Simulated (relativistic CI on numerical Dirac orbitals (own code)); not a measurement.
## Hyperfine structure of Pa¹⁹⁺, mass number 231

Calculated at this level of theory: Dirac-Coulomb-Breit CI, orbitals from a KLI potential per configuration, QED by a radiative potential, unscaled Slater integrals (own radial code, finite nucleus).

Configuration list (outside the closed core [Kr] 4d10 4f14): 5s²5p⁶5d⁴, 5s²5p⁶5d³5f, 5s²5p⁵5d⁵, 5s²5p⁶5d³6s, 5s²5p⁶5d³5g, 5s5p⁶5d⁵, 5s²5p⁶5d³6p, 5s²5p⁶5d²5f6s, 5s²5p⁶5d²6s6p, 5s²5p⁶5d³6d, 5s5p⁶5d⁴5f, 5s²5p⁶5d²6s², 5s²5p⁶5d5f6s², 5s²5p⁶5d5g6s², 5s²5p⁶5d6s²6p, 5p⁶5d⁶, 5p⁵5d⁷. Double excitations out of closed p, d and f shells are left out; levels of such configurations are missing from the list, as are those of other unlisted configurations, and high levels can miss mixing partners.

Nuclear spin I = 3/2, μ = 1.99 μN, Q = -1.72 b (tables of Stone and Pyykkö). The electronic factors are computed for point nuclear moments, without core polarisation or the Bohr-Weisskopf and QED corrections.

| Level | E (cm⁻¹) | A (MHz) | B (MHz) |
| --- | --- | --- | --- |
| 5s²5p⁶5d⁴ ⁵D1 | 57418.7 | -1179 | -3630 |
| 5s²5p⁶5d⁴ ⁵D2 | 80721.0 | 5126 | -9030 |
| 5s²5p⁶5d⁴ ³H5 | 150373.2 | 8128 | -9390 |
| 5s²5p⁶5d⁴ ³H6 | 157116.4 | 8627 | -11400 |
| 5s²5p⁶5d⁴ ³G4 | 164584.9 | 9370 | 3160 |

Levels with J = 0, under 50 % of one LS term, or S terms without an open s electron are left out. Small factors come from cancelling terms and can be off by tens of per cent or more.

At this charge energies of transitions that change n are usually good to better than 1 %, and those within a shell (Δn = 0) to a few per cent. Terms inside the open d or f shell come out 10 to 20 % too wide with unscaled integrals.

Task: Give the hyperfine levels of 5s²5p⁶5d⁴ ⁵D2 relative to its centre of gravity.

Result: With K = F(F + 1) − I(I + 1) − J(J + 1), E = AK/2 + B[¾K(K + 1) − I(I + 1)J(J + 1)]/[2I(2I − 1)J(2J − 1)]: F = 1/2: -30970, F = 3/2: -15380, F = 5/2: 3078, F = 7/2: 13120 MHz.

LS names give the leading component of a level, which can be under half, so a name can repeat, a term be missing and a line seem to break the LS rules.

Cost: the calculation behind this took 3.9 s of wall time on one thread of Arm Neoverse N1. The host was shared with other jobs, which can slow a run.
